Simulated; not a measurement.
HO₃S, charge -1, singlet, geometry from GFN2-xTB (a state made from the parent by changing its charge) (a gas-phase anion, which may not be bound at this level); B3LYP/cc-pVTZ.

Input for the program:
Input:
```yaml
crystal:
  periodic: [false, false, false]
  atoms:
    - {symbol: O, position_ang: [-0.30337657, 1.37094129, 0.14916757]}
    - {symbol: S, position_ang: [-0.22682072, -0.02602722, -0.35122204]}
    - {symbol: O, position_ang: [-0.98528832, -0.96344190, 0.49967529]}
    - {symbol: O, position_ang: [1.51716200, -0.40113072, -0.00777511]}
    - {symbol: H, position_ang: [1.80115449, 0.36548603, 0.49101065]}
basis:
  gaussian:
    orbitals: cc-pVTZ
hamiltonian:
  xc: b3lyp
total_charge: -1
scf: {lower_state_search: light}
```

What the program printed (banner, timings and long lists left out):

```
Functional definition: B3LYP
845 factors; their error is unknown
mean field evaluation 1: about -16991.0535 eV, gradient 6.0e1 eV
mean field evaluation 2: about -16976.0128 eV, gradient 1.1e2 eV
mean field evaluation 4: about -16996.7466 eV, gradient 7.3e0 eV
mean field evaluation 8: about -16996.8330 eV, gradient 1.3e-1 eV
mean field evaluation 16: about -16996.8354 eV, gradient 4.0e-5 eV
mean field -16996.83540057 eV, -624.6221801022 hartree, gradient 4.0e-5 eV, S^2 0.000000; 0 other end points of the search recorded, 0 dependent functions left out
reference -16996.83557583 eV, -624.6221865427 hartree; 21, 21 occupied and 117, 117 virtual orbitals, 845 factors
Total energy: -16996.83557583 eV, -624.6221865427 hartree
```
